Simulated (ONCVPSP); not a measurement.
# BLYP ONCV dataset for Lu (Z = 71), fully relativistic all-electron reference.

ONCVPSP 4.0.1 input, shortened (lines: element, Z, core and valence counts, functional; n l f; lmax; l rc ep ncon nbas qcut; lloc lpopt rc5 dvloc0; l nproj debl; icmod fcfact rcfact), BLYP, fully relativistic:

```
  Lu 71.00    9    5  -106131      upf
    1    0    2.00
    2    0    2.00
    2    1    6.00
    3    0    2.00
    3    1    6.00
    3    2   10.00
    4    0    2.00
    4    1    6.00
    4    2   10.00
    4    3   14.00
    5    0    2.00
    5    1    6.00
    5    2    2.00
    6    0    1.00
    3
    0    1.85    0.00    4    7    6.70
    1    1.95    0.00    4    7    5.50
    2    2.25    0.00    4    7    3.70
    3    0.80    0.00    4    9   21.90
    4    4    0.65    4.00
    0    3    2.70
    1    1    3.20
    2    3    3.60
    3    2    2.90
    3    4.75    1.60
```

Open shells are filled in proportion to 2j + 1.

All-electron outer shells of the reference configuration (BLYP, scalar-relativistic, ld1.x):

```
shell  level (eV)  outermost node (bohr)  outermost maximum (bohr)
   4d     -190.70                   0.23                      0.48
   5s      -59.87                   0.57                      1.04
   5p      -30.55                   0.61                      1.19
   4f       -8.45                      –                      0.47
   6s       -4.36                   1.42                      3.08
   5d       -1.25                   0.68                      1.92
```

Results:

- Cutoffs needed: 202 Ha and 222 Ha (the cutoffs (Ha) at which the residual kinetic energy of the hardest occupied pseudo-wave falls to 1 and 0.1 mHa per electron)
- Ghost test: ghosts flagged at negative energy: s at -150.7 eV, p3/2 at -96.1 eV, d5/2 at -567.9 eV, p1/2 at -63.2 eV, d3/2 at -68.2 eV; no localised positive-energy state flagged; a true bound ghost makes a file unfit for plane-wave use
- Configuration tests: 2 of 4 tests not solved or not reliable
- rms error of d²Exc/dni dnj: 5.72 mHa without and 2.32 mHa with the model core

Generation and tests took about 11 s on one core of a shared server CPU.
